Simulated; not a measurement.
## Molecular dynamics of ClF₂HSi

input.yaml

```yaml
crystal:
  periodic: [false, false, false]
  atoms:
    - { symbol: Si, position_ang: [0.035313, 0.0, 0.013895] }
    - { symbol: H, position_ang: [0.000328, 0.0, 1.483141] }
    - { symbol: Cl, position_ang: [1.933674, 0.0, -0.706223] }
    - { symbol: F, position_ang: [-0.729257, 1.291505, -0.549556] }
    - { symbol: F, position_ang: [-0.729257, -1.291505, -0.549556] }
basis:
  gaussian: { orbitals: def2-SVP }
hamiltonian:
  xc: pbe0
  dispersion: d4
md:
  timestep: 0.25
  n_steps: 250
  ensemble: nvt_nose_hoover
  temperature: 400.0
  initial_velocities: maxwell_boltzmann
  seed: 224319
```

Launched with:

```bash
$ dft run input.yaml --threads 1 --pin off --max-ram 2048MiB --backend cpu --events-out ev --progress --plain --runs-dir out
```

It starts from a relaxed structure.

Output, in part (one step line in 3, the closing report, with atoms numbered from 0):

```
md step     0: t =     0.00 fs  T =   400.0 K  F+E_penalty+E_count = -25831.60885890 eV  E_kin = 0.155112 eV  conserved = -25831.45374690 eV  (24 SCF iters)
md step     3: t =     0.75 fs  T =   390.9 K  F+E_penalty+E_count = -25831.60531946 eV  E_kin = 0.151584 eV  conserved = -25831.45373540 eV  (22 SCF iters)
md step     6: t =     1.50 fs  T =   365.3 K  F+E_penalty+E_count = -25831.59538822 eV  E_kin = 0.141675 eV  conserved = -25831.45371363 eV  (22 SCF iters)
md step     9: t =     2.25 fs  T =   330.9 K  F+E_penalty+E_count = -25831.58201213 eV  E_kin = 0.128324 eV  conserved = -25831.45369082 eV  (19 SCF iters)
md step    12: t =     3.00 fs  T =   296.0 K  F+E_penalty+E_count = -25831.56844936 eV  E_kin = 0.114783 eV  conserved = -25831.45367274 eV  (19 SCF iters)
md step    15: t =     3.75 fs  T =   267.2 K  F+E_penalty+E_count = -25831.55725102 eV  E_kin = 0.103600 eV  conserved = -25831.45366375 eV  (19 SCF iters)
md step    18: t =     4.50 fs  T =   247.5 K  F+E_penalty+E_count = -25831.54962179 eV  E_kin = 0.095978 eV  conserved = -25831.45366604 eV  (19 SCF iters)
md step    21: t =     5.25 fs  T =   236.1 K  F+E_penalty+E_count = -25831.54520145 eV  E_kin = 0.091559 eV  conserved = -25831.45367813 eV  (19 SCF iters)
md step    24: t =     6.00 fs  T =   228.5 K  F+E_penalty+E_count = -25831.54226487 eV  E_kin = 0.088622 eV  conserved = -25831.45369561 eV  (19 SCF iters)
md step    27: t =     6.75 fs  T =   218.4 K  F+E_penalty+E_count = -25831.53833891 eV  E_kin = 0.084700 eV  conserved = -25831.45371249 eV  (21 SCF iters)
md step    30: t =     7.50 fs  T =   200.0 K  F+E_penalty+E_count = -25831.53118530 eV  E_kin = 0.077562 eV  conserved = -25831.45371976 eV  (21 SCF iters)
md step    33: t =     8.25 fs  T =   171.1 K  F+E_penalty+E_count = -25831.51994817 eV  E_kin = 0.066359 eV  conserved = -25831.45371108 eV  (21 SCF iters)
md step    36: t =     9.00 fs  T =   135.2 K  F+E_penalty+E_count = -25831.50598339 eV  E_kin = 0.052442 eV  conserved = -25831.45368704 eV  (18 SCF iters)
md step    39: t =     9.75 fs  T =   101.2 K  F+E_penalty+E_count = -25831.49274384 eV  E_kin = 0.039255 eV  conserved = -25831.45365699 eV  (18 SCF iters)
md step    42: t =    10.50 fs  T =    79.8 K  F+E_penalty+E_count = -25831.48439771 eV  E_kin = 0.030948 eV  conserved = -25831.45363698 eV  (16 SCF iters)
md step    45: t =    11.25 fs  T =    78.0 K  F+E_penalty+E_count = -25831.48369617 eV  E_kin = 0.030264 eV  conserved = -25831.45363873 eV  (18 SCF iters)
md step    48: t =    12.00 fs  T =    95.3 K  F+E_penalty+E_count = -25831.49040136 eV  E_kin = 0.036972 eV  conserved = -25831.45366139 eV  (22 SCF iters)
md step    51: t =    12.75 fs  T =   123.7 K  F+E_penalty+E_count = -25831.50140370 eV  E_kin = 0.047979 eV  conserved = -25831.45369205 eV  (18 SCF iters)
md step    54: t =    13.50 fs  T =   152.3 K  F+E_penalty+E_count = -25831.51244472 eV  E_kin = 0.059046 eV  conserved = -25831.45371519 eV  (18 SCF iters)
md step    57: t =    14.25 fs  T =   172.5 K  F+E_penalty+E_count = -25831.52022660 eV  E_kin = 0.066883 eV  conserved = -25831.45372218 eV  (18 SCF iters)
md step    60: t =    15.00 fs  T =   181.5 K  F+E_penalty+E_count = -25831.52365654 eV  E_kin = 0.070394 eV  conserved = -25831.45371332 eV  (18 SCF iters)
md step    63: t =    15.75 fs  T =   182.2 K  F+E_penalty+E_count = -25831.52382284 eV  E_kin = 0.070657 eV  conserved = -25831.45369592 eV  (18 SCF iters)
md step    66: t =    16.50 fs  T =   180.6 K  F+E_penalty+E_count = -25831.52309542 eV  E_kin = 0.070028 eV  conserved = -25831.45367937 eV  (19 SCF iters)
md step    69: t =    17.25 fs  T =   183.1 K  F+E_penalty+E_count = -25831.52397245 eV  E_kin = 0.071004 eV  conserved = -25831.45366781 eV  (19 SCF iters)
md step    72: t =    18.00 fs  T =   194.1 K  F+E_penalty+E_count = -25831.52813565 eV  E_kin = 0.075263 eV  conserved = -25831.45366618 eV  (23 SCF iters)
md step    75: t =    18.75 fs  T =   214.3 K  F+E_penalty+E_count = -25831.53587467 eV  E_kin = 0.083101 eV  conserved = -25831.45367524 eV  (19 SCF iters)
md step    78: t =    19.50 fs  T =   240.5 K  F+E_penalty+E_count = -25831.54593409 eV  E_kin = 0.093267 eV  conserved = -25831.45369352 eV  (19 SCF iters)
md step    81: t =    20.25 fs  T =   266.2 K  F+E_penalty+E_count = -25831.55577375 eV  E_kin = 0.103228 eV  conserved = -25831.45371589 eV  (19 SCF iters)
md step    84: t =    21.00 fs  T =   283.3 K  F+E_penalty+E_count = -25831.56225493 eV  E_kin = 0.109849 eV  conserved = -25831.45373586 eV  (21 SCF iters)
md step    87: t =    21.75 fs  T =   284.8 K  F+E_penalty+E_count = -25831.56269238 eV  E_kin = 0.110448 eV  conserved = -25831.45374429 eV  (21 SCF iters)
md step    90: t =    22.50 fs  T =   268.2 K  F+E_penalty+E_count = -25831.55604951 eV  E_kin = 0.103984 eV  conserved = -25831.45373507 eV  (21 SCF iters)
md step    93: t =    23.25 fs  T =   236.9 K  F+E_penalty+E_count = -25831.54375474 eV  E_kin = 0.091873 eV  conserved = -25831.45370911 eV  (18 SCF iters)
md step    96: t =    24.00 fs  T =   200.6 K  F+E_penalty+E_count = -25831.52949643 eV  E_kin = 0.077788 eV  conserved = -25831.45367733 eV  (23 SCF iters)
md step    99: t =    24.75 fs  T =   170.6 K  F+E_penalty+E_count = -25831.51771126 eV  E_kin = 0.066147 eV  conserved = -25831.45365582 eV  (18 SCF iters)
md step   102: t =    25.50 fs  T =   154.6 K  F+E_penalty+E_count = -25831.51138429 eV  E_kin = 0.059932 eV  conserved = -25831.45365597 eV  (18 SCF iters)
md step   105: t =    26.25 fs  T =   152.6 K  F+E_penalty+E_count = -25831.51053679 eV  E_kin = 0.059175 eV  conserved = -25831.45367585 eV  (18 SCF iters)
md step   108: t =    27.00 fs  T =   157.8 K  F+E_penalty+E_count = -25831.51248071 eV  E_kin = 0.061209 eV  conserved = -25831.45370187 eV  (18 SCF iters)
md step   111: t =    27.75 fs  T =   161.1 K  F+E_penalty+E_count = -25831.51361958 eV  E_kin = 0.062455 eV  conserved = -25831.45371900 eV  (17 SCF iters)
md step   114: t =    28.50 fs  T =   155.9 K  F+E_penalty+E_count = -25831.51149595 eV  E_kin = 0.060458 eV  conserved = -25831.45371978 eV  (18 SCF iters)
md step   117: t =    29.25 fs  T =   141.8 K  F+E_penalty+E_count = -25831.50587462 eV  E_kin = 0.054975 eV  conserved = -25831.45370595 eV  (18 SCF iters)
md step   120: t =    30.00 fs  T =   123.3 K  F+E_penalty+E_count = -25831.49855798 eV  E_kin = 0.047794 eV  conserved = -25831.45368509 eV  (17 SCF iters)
md step   123: t =    30.75 fs  T =   107.7 K  F+E_penalty+E_count = -25831.49239094 eV  E_kin = 0.041749 eV  conserved = -25831.45366624 eV  (17 SCF iters)
md step   126: t =    31.50 fs  T =   102.0 K  F+E_penalty+E_count = -25831.49008858 eV  E_kin = 0.039555 eV  conserved = -25831.45365445 eV  (18 SCF iters)
md step   129: t =    32.25 fs  T =   110.6 K  F+E_penalty+E_count = -25831.49331531 eV  E_kin = 0.042883 eV  conserved = -25831.45365385 eV  (19 SCF iters)
md step   132: t =    33.00 fs  T =   133.7 K  F+E_penalty+E_count = -25831.50216354 eV  E_kin = 0.051841 eV  conserved = -25831.45366503 eV  (19 SCF iters)
md step   135: t =    33.75 fs  T =   167.3 K  F+E_penalty+E_count = -25831.51506215 eV  E_kin = 0.064873 eV  conserved = -25831.45368581 eV  (19 SCF iters)
md step   138: t =    34.50 fs  T =   204.0 K  F+E_penalty+E_count = -25831.52910582 eV  E_kin = 0.079089 eV  conserved = -25831.45371044 eV  (19 SCF iters)
md step   141: t =    35.25 fs  T =   234.7 K  F+E_penalty+E_count = -25831.54081037 eV  E_kin = 0.091009 eV  conserved = -25831.45373221 eV  (22 SCF iters)
md step   144: t =    36.00 fs  T =   251.9 K  F+E_penalty+E_count = -25831.54721877 eV  E_kin = 0.097678 eV  conserved = -25831.45374172 eV  (21 SCF iters)
md step   147: t =    36.75 fs  T =   252.4 K  F+E_penalty+E_count = -25831.54710964 eV  E_kin = 0.097861 eV  conserved = -25831.45373329 eV  (21 SCF iters)
md step   150: t =    37.50 fs  T =   239.3 K  F+E_penalty+E_count = -25831.54175457 eV  E_kin = 0.092811 eV  conserved = -25831.45370875 eV  (22 SCF iters)
md step   153: t =    38.25 fs  T =   221.6 K  F+E_penalty+E_count = -25831.53458601 eV  E_kin = 0.085939 eV  conserved = -25831.45367991 eV  (19 SCF iters)
md step   156: t =    39.00 fs  T =   209.4 K  F+E_penalty+E_count = -25831.52956214 eV  E_kin = 0.081186 eV  conserved = -25831.45366315 eV  (19 SCF iters)
md step   159: t =    39.75 fs  T =   208.5 K  F+E_penalty+E_count = -25831.52896435 eV  E_kin = 0.080834 eV  conserved = -25831.45366868 eV  (19 SCF iters)
md step   162: t =    40.50 fs  T =   217.0 K  F+E_penalty+E_count = -25831.53205843 eV  E_kin = 0.084166 eV  conserved = -25831.45369238 eV  (19 SCF iters)
md step   165: t =    41.25 fs  T =   226.9 K  F+E_penalty+E_count = -25831.53561223 eV  E_kin = 0.087971 eV  conserved = -25831.45371934 eV  (21 SCF iters)
md step   168: t =    42.00 fs  T =   228.3 K  F+E_penalty+E_count = -25831.53587479 eV  E_kin = 0.088511 eV  conserved = -25831.45373415 eV  (23 SCF iters)
md step   171: t =    42.75 fs  T =   215.5 K  F+E_penalty+E_count = -25831.53062377 eV  E_kin = 0.083553 eV  conserved = -25831.45373114 eV  (21 SCF iters)
md step   174: t =    43.50 fs  T =   189.1 K  F+E_penalty+E_count = -25831.52011146 eV  E_kin = 0.073328 eV  conserved = -25831.45371274 eV  (18 SCF iters)
md step   177: t =    44.25 fs  T =   155.2 K  F+E_penalty+E_count = -25831.50672326 eV  E_kin = 0.060197 eV  conserved = -25831.45368759 eV  (19 SCF iters)
md step   180: t =    45.00 fs  T =   122.7 K  F+E_penalty+E_count = -25831.49387394 eV  E_kin = 0.047562 eV  conserved = -25831.45366485 eV  (19 SCF iters)
md step   183: t =    45.75 fs  T =    99.7 K  F+E_penalty+E_count = -25831.48478876 eV  E_kin = 0.038648 eV  conserved = -25831.45365001 eV  (19 SCF iters)
md step   186: t =    46.50 fs  T =    91.7 K  F+E_penalty+E_count = -25831.48157156 eV  E_kin = 0.035571 eV  conserved = -25831.45364682 eV  (19 SCF iters)
md step   189: t =    47.25 fs  T =   100.1 K  F+E_penalty+E_count = -25831.48468794 eV  E_kin = 0.038820 eV  conserved = -25831.45365584 eV  (18 SCF iters)
md step   192: t =    48.00 fs  T =   121.6 K  F+E_penalty+E_count = -25831.49288057 eV  E_kin = 0.047162 eV  conserved = -25831.45367478 eV  (18 SCF iters)
md step   195: t =    48.75 fs  T =   149.5 K  F+E_penalty+E_count = -25831.50351191 eV  E_kin = 0.057982 eV  conserved = -25831.45369773 eV  (18 SCF iters)
md step   198: t =    49.50 fs  T =   175.5 K  F+E_penalty+E_count = -25831.51334537 eV  E_kin = 0.068055 eV  conserved = -25831.45371782 eV  (21 SCF iters)
md step   201: t =    50.25 fs  T =   192.6 K  F+E_penalty+E_count = -25831.51968655 eV  E_kin = 0.074690 eV  conserved = -25831.45372540 eV  (20 SCF iters)
md step   204: t =    51.00 fs  T =   198.4 K  F+E_penalty+E_count = -25831.52161246 eV  E_kin = 0.076951 eV  conserved = -25831.45371491 eV  (20 SCF iters)
md step   207: t =    51.75 fs  T =   197.0 K  F+E_penalty+E_count = -25831.52069370 eV  E_kin = 0.076391 eV  conserved = -25831.45368925 eV  (18 SCF iters)
md step   210: t =    52.50 fs  T =   197.5 K  F+E_penalty+E_count = -25831.52053849 eV  E_kin = 0.076599 eV  conserved = -25831.45366182 eV  (19 SCF iters)
md step   213: t =    53.25 fs  T =   209.9 K  F+E_penalty+E_count = -25831.52498017 eV  E_kin = 0.081405 eV  conserved = -25831.45364902 eV  (18 SCF iters)
md step   216: t =    54.00 fs  T =   238.7 K  F+E_penalty+E_count = -25831.53576403 eV  E_kin = 0.092570 eV  conserved = -25831.45366151 eV  (18 SCF iters)
md step   219: t =    54.75 fs  T =   279.8 K  F+E_penalty+E_count = -25831.55126496 eV  E_kin = 0.108503 eV  conserved = -25831.45369245 eV  (19 SCF iters)
md step   222: t =    55.50 fs  T =   322.3 K  F+E_penalty+E_count = -25831.56722521 eV  E_kin = 0.124974 eV  conserved = -25831.45372603 eV  (21 SCF iters)
md step   225: t =    56.25 fs  T =   354.1 K  F+E_penalty+E_count = -25831.57896442 eV  E_kin = 0.137311 eV  conserved = -25831.45374574 eV  (21 SCF iters)
md step   228: t =    57.00 fs  T =   367.6 K  F+E_penalty+E_count = -25831.58355318 eV  E_kin = 0.142564 eV  conserved = -25831.45374582 eV  (21 SCF iters)
md step   231: t =    57.75 fs  T =   362.2 K  F+E_penalty+E_count = -25831.58076173 eV  E_kin = 0.140464 eV  conserved = -25831.45372958 eV  (21 SCF iters)
md step   234: t =    58.50 fs  T =   343.1 K  F+E_penalty+E_count = -25831.57266163 eV  E_kin = 0.133042 eV  conserved = -25831.45370584 eV  (21 SCF iters)
md step   237: t =    59.25 fs  T =   318.5 K  F+E_penalty+E_count = -25831.56247085 eV  E_kin = 0.123490 eV  conserved = -25831.45368416 eV  (18 SCF iters)
md step   240: t =    60.00 fs  T =   296.4 K  F+E_penalty+E_count = -25831.55330688 eV  E_kin = 0.114919 eV  conserved = -25831.45366962 eV  (23 SCF iters)
md step   243: t =    60.75 fs  T =   282.1 K  F+E_penalty+E_count = -25831.54724466 eV  E_kin = 0.109408 eV  conserved = -25831.45366616 eV  (19 SCF iters)
md step   246: t =    61.50 fs  T =   277.2 K  F+E_penalty+E_count = -25831.54479489 eV  E_kin = 0.107485 eV  conserved = -25831.45367433 eV  (19 SCF iters)
md step   249: t =    62.25 fs  T =   278.6 K  F+E_penalty+E_count = -25831.54482304 eV  E_kin = 0.108035 eV  conserved = -25831.45369170 eV  (19 SCF iters)
md step   250: t =    62.50 fs  T =   279.5 K  F+E_penalty+E_count = -25831.54498829 eV  E_kin = 0.108375 eV  conserved = -25831.45369800 eV  (23 SCF iters)
Total energy: -25831.54500699 eV, -949.2917697567 hartree
Atom 0 at     0.011706     0.010516     0.033582 Å, force     1.630524     0.271531     0.746797 eV/Å
Atom 1 at    -0.012787     0.051366     1.538287 Å, force    -0.011942    -0.100805    -0.666142 eV/Å
Atom 2 at     1.944272    -0.015272    -0.717679 Å, force    -0.647964     0.086588     0.362268 eV/Å
Atom 3 at    -0.743707     1.273031    -0.548670 Å, force    -0.367040     0.699871    -0.229687 eV/Å
Atom 4 at    -0.698988    -1.262806    -0.561095 Å, force    -0.603578    -0.957185    -0.213236 eV/Å
Dipole moment:    -0.006320    -0.000968     0.304995 e Å
```

The run went to its last step. The conserved energy stayed within 0.023 meV per atom of its start (net change 0.0098 meV per atom), so the integration is sound. The mean temperature of the second half is 46 % below the set value. A run of 0.062 ps of so small a system gives no equilibrium averages.

The same pairs are bonded in the first frame and the last. Pairs count as bonded within 1.25 times the sum of covalent radii (0.12 Å more for H–H).

Last frame:

```xyz
5
Properties=species:S:1:pos:R:3
Si 0.012 0.011 0.034
H -0.013 0.051 1.538
Cl 1.944 -0.015 -0.718
F -0.744 1.273 -0.549
F -0.699 -1.263 -0.561
```

The run took 6.3 min on 1 thread of Arm Neoverse V2, on a shared host, peak memory 0.13 GiB.
